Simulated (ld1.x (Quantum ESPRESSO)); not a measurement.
cobalt (Co): excitation energies, all-electron against PAW

```json
{
 "Element": "cobalt (Co)",
 "Generator": "ld1.x (Quantum ESPRESSO) 7.5",
 "Type": "PAW",
 "Functional": "LDA (PZ)",
 "Relativity": "scalar-relativistic",
 "Frozen core": "[Ar]",
 "Valence charge": "9",
 "Reference configuration": "3d7 4s2 4p0",
 "Partial waves": "4s (bound): rcut 2.45, rcutus 2.75 bohr; 4s channel at 0.15 Ry: rcut 2.45, rcutus 2.75 bohr; 4p (bound, empty): rcut 1.90, rcutus 2.65 bohr; 4p channel at 1.9 Ry: rcut 1.90, rcutus 2.65 bohr; 3d (bound): rcut 0.75, rcutus 0.85 bohr; 3d channel at 3.15 Ry: rcut 0.75, rcutus 0.85 bohr",
 "Local potential": "all-electron potential smoothed inside 0.70 bohr (lloc = -1)",
 "Core correction": "Bessel-smoothed model core inside 0.75 bohr",
 "Augmentation charge": "BESSEL, radius 0.60 bohr"
}
```

Energies are relative to the spin-unpolarised reference configuration 3d7 4s2 4p0; without spin polarisation the order of configurations can differ from experiment. Not all tests gave a result: test run stopped at test 5 of 9 (negative rho).

Its overlap operator is not positive definite in a basis up to 400 Ry (lowest eigenvalue s -0.99), so the file is unfit for use: the generalised eigenproblem breaks down once the basis is large enough, and its test numbers describe a broken file.

```tsv
valence configuration	charge	ΔE all-electron (eV)	error AE − PS (meV)
3d7 4s1 4p0	+1	9.296	+642
3d7 4s0 4p0	+2	26.380	+6979
3d6 4s0 4p0	+3	62.569	+5326
3d7 4s0 4p1	+1	14.748	+4119
```

These tests converged, but a pseudo level misses the all-electron one widely, so the file describes the atom poorly there or has found another state: 3d7 4s1 4p0: 4s by 2.1 eV; 3d7 4s0 4p0: empty 4p by 4.6 eV (a node warning on the way); 3d6 4s0 4p0: empty 4p by 6.7 eV; 3d7 4s0 4p1: 3d by 2.9 eV.

Note: ghost state, extra bound levels that the all-electron valence spectrum of the same l lacks: p at -206.3 eV (s not tested). A true bound ghost makes a file unfit for plane-wave use.

The run behind this took 1.9 s of wall time on one thread (processor not recorded).
